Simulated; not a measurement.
Consider the hydrogenolysis of a B–N bond: `CC1NB1N` + H₂ → `CC1BN1` + NH₃.

Computed with an electronic-structure code on PBE0-D4/def2-TZVP structures; ΔE is electronic, products minus reactants. CBS: MP2 limit from def2 TZ/QZ plus the TZ coupled-cluster correction, frozen cores. This one scheme is used for every species. DFT in def2-TZVPP. One conformer a species, not always the lowest.

```
             level  ΔE (eV)
           ωB97M-V     0.72
     HF/def2-TZVPP     0.62
    MP2/def2-TZVPP     0.74
SCS-MP2/def2-TZVPP     0.69
```

Problem. What does CCSD(T)/CBS give? (An estimate is asked.)

Solution. The calculation gave: +0.68 eV. The listed levels differ from it by 0.04, -0.06, 0.06, 0.01 eV.

Largest T1 diagnostic among the species: 0.013.

The D4 term adds +0.06 eV with B3LYP and +0.04 eV with PBE0; it sums over pairs of atoms, weighted by their polarisabilities, and B3LYP, whose exchange is more repulsive, gets the larger term. In def2-TZVPP, CCSD(T) changes the Hartree–Fock value by +0.07 eV (the triples alone add +0.02 eV) and MP2 changes it by +0.12 eV.

B3LYP here is the variant with VWN-RPA as its local correlation; programs differ in this.

CCSD(T)/CBS has its own doubt, a few kJ/mol and more with outer-core shells, so smaller differences from it don't rank the levels.

Wall-clock times of runs on species here (2 to 12 atoms): B97M-V/def2-TZVPP single point (3 runs), 0.15 to 11 s each on 2 threads; CCSD(T)/def2-TZVPP single point (4 runs), 0.1 s to 4.8 min each on 2 to 4 threads. They ran on various AMD EPYC and Arm Neoverse processors (where recorded). Some hosts were shared, so the times are rough. The program was a development build.
